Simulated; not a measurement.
# Abstraction of Cl: C2H5Cl2In + Ga(CH3)Cl → C2H5ClIn + Ga(CH3)Cl2

Species: C2H5Cl2In `C[CH2][In]([Cl])[Cl]`, singlet; Ga(CH3)Cl, doublet; C2H5ClIn `C[CH2][In][Cl]`, doublet; Ga(CH3)Cl2, singlet. A radical takes Cl: the energy is the difference in strength between the In–Cl bond broken and the Ga–Cl bond made.

Shapes, held fixed at every level: PBE0-D4/def2-TZVP. Flexible molecules stand in one conformer, not always the lowest. Programs: an electronic-structure code. Electronic energies: no zero-point or thermal term.

| level | kind | ΔE (kJ/mol) | less CCSD(T)/def2-TZVPP |
| --- | --- | --- | --- |
| HF/def2-TZVPP | Hartree–Fock | -49.1 | +8.1 |
| r2SCAN-D4/def2-TZVPP | meta-GGA | -59.1 | -1.9 |
| B3LYP-D4/def2-TZVPP | global hybrid | -62.5 | -5.3 |
| PBE0-D4/def2-TZVPP | global hybrid | -56.9 | +0.3 |
| B2PLYP/def2-TZVPP | double hybrid | -57.9 | -0.7 |
| MP2/def2-TZVPP | perturbation theory | -54.3 | +2.9 |
| CCSD/def2-TZVPP | coupled cluster or CI | -57.9 | -0.7 |
| CCSD(T)/def2-TZVPP | coupled cluster or CI | -57.2 | 0.0 |

The highest level, CCSD(T)/def2-TZVPP, gives ΔE = -57.2 kJ/mol; the levels span -62.5 to -49.1. The column of differences is taken from that level and isn't an error. No measured value is set beside it here. Spin contamination: C2H5ClIn (⟨S²⟩ up to 0.80). Open shells run unrestricted unless RO is named. For atoms past krypton def2 sets carry core potentials with scalar relativity. Relativity is left out for Ga unless named. Correlated rows may include outer-core shells of Ga, In, which these sets cover unevenly.

Cost: 21 timed runs behind this (inputs of 6 to 10 atoms) took 2.9 s to 1.8 min of wall time each (median 14 s), on 2 to 4 threads of AMD EPYC 7R13 or Arm Neoverse V1 (where recorded), plus one NVIDIA H100 GPU for 2 of the runs. Some hosts and some GPUs were shared, and the program was a development build.
